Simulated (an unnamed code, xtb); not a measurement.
Relative energy of two isomers of C6H6BN

Structure I: `Bc1ccc(C#C)[nH]1`, a singlet. Structure II: `Bn1cccc1C#C`, a singlet. Both are isolated molecules in the gas phase, relaxed with r2SCAN-D4/def2-SVP; the shapes shown needn't be the lowest conformers.

I (Å):

```
atom    x (Å)    y (Å)    z (Å)
   C  -1.6327  -0.1021   1.1947
   C  -0.8813  -1.1957   1.6834
   C   0.4142  -1.1304   1.1608
   C   0.4668   0.0160   0.3391
   C   1.5378   0.5374  -0.4195
   C   2.4608   0.9894  -1.0749
   B  -3.0697   0.3028   1.4412
   N  -0.7618   0.6049   0.3791
   H  -3.7645  -0.3668   2.1659
   H  -3.5202   1.2953   0.9128
   H  -1.2759  -1.9541   2.3591
   H   1.2478  -1.8098   1.3290
   H   3.2763   1.3855  -1.6515
   H  -1.0072   1.4515  -0.1226
```

II (Å):

```xyz
14

C     0.3188    0.1633    2.2631
C     1.3805   -0.4566    1.6568
C     1.0047   -0.7194    0.3026
C    -0.2832   -0.2490    0.1217
C    -1.0898   -0.2753   -1.0356
C    -1.7666   -0.3108   -2.0489
B    -1.9844    0.9080    1.6237
N    -0.7217    0.3065    1.3460
H    -2.1624    1.3236    2.7397
H    -2.8029    0.9735    0.7489
H     0.1908    0.5282    3.2806
H     2.3329   -0.7016    2.1251
H     1.6052   -1.2014   -0.4672
H    -2.3659   -0.3388   -2.9398
```

Q: Estimate E(II) − E(I) at the level CCSD(T)/def2-SVP + ΔMP2/def2-TZVPP.

A: Calculated at CCSD(T)/def2-SVP + ΔMP2/def2-TZVPP: E(II) − E(I) = −13.5 kcal/mol, so structure II lies lower.

How the difference moves with the method:

| level | geometry | E(II) − E(I) (kcal/mol) | departure from the last row (kcal/mol) | job, with rough time for the two |
| --- | --- | --- | --- | --- |
| GFN2-xTB | GFN2-xTB | −18.2 | −4.7 | optimisation |
| HF/STO-3G | GFN2-xTB | −22.2 | −8.7 | single point, 0.42 s |
| r2SCAN-D4/def2-SVP//GFN2-xTB | GFN2-xTB | −9.9 | +3.6 | single point, 3.4 s |
| r2SCAN-D4/def2-SVP | r2SCAN-D4/def2-SVP | −10.1 | +3.4 | optimisation, 29 s |
| HF/def2-SVP | r2SCAN-D4/def2-SVP | −14.4 | −0.8 | part of the CCSD(T) run |
| MP2/def2-SVP | r2SCAN-D4/def2-SVP | −12.0 | +1.5 | part of the CCSD(T) run |
| CCSD(T)/def2-SVP | r2SCAN-D4/def2-SVP | −13.8 | −0.3 | single point |
| CCSD(T)/def2-SVP + ΔMP2/def2-TZVPP | r2SCAN-D4/def2-SVP | −13.5 |  | single point, 56 s |

As drawn, II has 1 B–N, 1 C–H in place of 1 C–B, 1 N–H.

The levels shown agree on the order. The largest departure from CCSD(T)/def2-SVP + ΔMP2/def2-TZVPP is that of HF/STO-3G, 8.7 kcal/mol. The last row adds to CCSD(T) the change of the MP2 difference between the two basis sets, here +0.3 kcal/mol.

With thermal terms from frequencies at re-optimised GFN2-xTB minima (ideal gas, soft modes damped towards free rotors, one conformer each, 298.15 K, 1 atm): the zero-point term adds +0.3 kcal/mol; ΔH is −13.4 and ΔG −13.1 kcal/mol.

The correlated steps freeze 8 core orbitals. Programs: unnamed code, xtb 6.7.1; the last row on 2 threads of Intel(R) Xeon(R) 6975P-C (Granite Rapids) on a shared host.
